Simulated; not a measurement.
**Relative stability**

The two ends of one reaction step of CH8O2Si, singlet (PBE0-D4/def2-TZVP).

A:

```
12
angstrom
Si -1.1020 1.1648 -0.2572
C 1.0600 -1.8740 0.5693
H -2.0422 2.2574 -0.6379
H -1.8205 -0.0157 0.2616
O -0.1213 1.6197 0.9719
H 1.0057 -1.5098 -0.4564
O -0.2320 0.7717 -1.5967
H 1.0249 -1.0266 1.2536
H 0.2156 -2.5346 0.7663
H 1.9904 -2.4233 0.7140
H 0.4791 2.3515 0.8236
H -0.4578 1.2191 -2.4122
```

B:

Si1  (-0.965, 0.057, 0.789)
C2  (0.036, -1.505, 1.003)
H3  (-1.878, -0.133, -0.381)
H4  (-1.790, 0.296, 2.001)
O5  (-0.035, 1.392, 0.593)
H6  (1.857, 0.931, -2.224)
O7  (1.133, 1.511, -1.975)
H8  (0.710, -1.422, 1.859)
H9  (-0.624, -2.362, 1.170)
H10  (0.637, -1.715, 0.115)
H11  (0.421, 1.486, -0.258)
H12  (0.497, 1.466, -2.692)
(Å)

Program: an electronic-structure code. Basis: def2-TZVPP. Cores are frozen in the correlated methods. B3LYP uses VWN-RPA correlation.

(1) Which structure is lower at CCSD(T), and by how much? (To be estimated.)

T1 diagnostic: at most 0.011.

Answers

(1) Computed: A, by 89.2 kJ/mol (electronic energy, against the other). By their contacts, A is a complex of SiH₄O₂ ([OH][SiH2][OH]) + CH₄ and B is a complex of CH₆OSi ([CH3][SiH2][OH]) + H₂O.

All methods give the same order:

```
      method  E(B) − E(A) (kJ/mol)
       SPW92                  71.6
      PBE-D4                  78.3
     BLYP-D4                  88.9
   r2SCAN-D4                  89.0
      B97M-V                  91.8
     PBE0-D4                  81.0
    B3LYP-D4                  90.7
  r2SCAN0-D4                  89.1
    BHLYP-D4                  95.3
CAM-B3LYP-D4                  92.1
     wB97X-V                  88.8
     wB97M-V                  87.9
      B2PLYP                  92.2
    PBE-QIDH                  85.9
  RPA on PBE                  89.8
          HF                 106.7
         MP2                  90.3
        CCSD                  91.4
     CCSD(T)                  89.2
```

Labels in which every atom is bracketed show which atoms are joined, not bond orders.

For scale, one of the runs: CCSD(T)/def2-TZVPP, 247 basis functions, launched by `dft run in.yaml --threads 4 --pin off --events-out ev --progress --plain --max-ram 9574MiB`. Hardware: 4 CPU threads of an Arm Neoverse V1, shared host. Wall time 2.1 min; peak host memory 5.2 GiB.
